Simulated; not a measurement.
The numbers below are computed, except where a source is named.
Problem. All-electron atom: No VI in [Rn] 5f11 (the NIST ground configuration). Level of theory: scalar-relativistic Kohn-Sham, LDA (Slater exchange, VWN5 correlation), spin-polarised, spherical densities, finite nucleus; open shells are filled with parallel spins first (spin-orbit coupling, left out, can overturn this in heavy ions); Fermi nuclear charge, rms radius 5.9 fm (estimated from 0.836 A^(1/3) + 0.57 fm) (a radial shooting solver on a logarithmic mesh with Libxc functionals). Some entries of the table are withheld. Estimate them.

orbital,occ.,eigenvalue (eV),<1/r> (bohr^-1),<r^2> (bohr^2)
1s down,1,-149901.1,149.7,0.0001929
1s up,1,-149901.1,149.7,0.0001929
2s up,1,-29264.06,35.36,0.002841
2s down,1,-29264.03,35.36,0.002841
2p up,3,-23322.75,27.62,0.002707
2p down,3,-23322.72,27.62,0.002707
3s up,1,-7674.106,12.88,0.01827
3s down,1,-7673.592,12.88,0.01827
3p up,3,-6062.486,10.74,0.02053
3p down,3,-6061.943,10.74,0.02053
3d up,5,-4880.161,9.831,0.01727
3d down,5,-4879.714,9.831,0.01727
4s up,1,-2115.903,5.650,0.08253
4s down,1,-2115.526,5.650,0.08253
4p up,3,-1591.697,4.812,0.09953
4p down,3,-1591.346,4.812,0.09951
4d up,5,-1141.464,4.336,0.1074
4d down,5,-1141.076,4.336,0.1074
4f up,7,-691.8352,3.997,0.1006
4f down,7,-691.3001,3.997,0.1005
5s up,1,-544.3174,2.635,0.3319
5s down,1,-542.8037,2.638,0.3314
5p up,3,-374.2285,2.226,0.4308
5p down,3,-372.4024,2.228,0.4302
5d up,5,-217.6948,1.879,0.5728
5d down,5,-215.6943,1.881,0.5725
6s up,1,-129.0389,1.152,1.500
6s down,1,-127.4805,1.147,1.511
6p up,3,-86.3114,0.9144,2.248
6p down,3,-85.2181,0.9078,2.274
5f up,7,-73.7145,(1),1.051
5f down,4,-71.8222,(2),1.066
6d up,0,-49.3538,(3),4.052
6d down,0,-48.8021,(4),4.119
7s up,0,-46.1288,0.5231,(5)
7s down,0,-45.8379,0.5206,(6)

Solution. 
(1) 5f up <1/r> (bohr^-1): 1.384
(2) 5f down <1/r> (bohr^-1): 1.379
(3) 6d up <1/r> (bohr^-1): 0.6643
(4) 6d down <1/r> (bohr^-1): 0.6575
(5) 7s up <r^2> (bohr^2): 6.679
(6) 7s down <r^2> (bohr^2): 6.744

Cost: the calculation behind this took 0.35 s of wall time on one thread (processor not recorded).
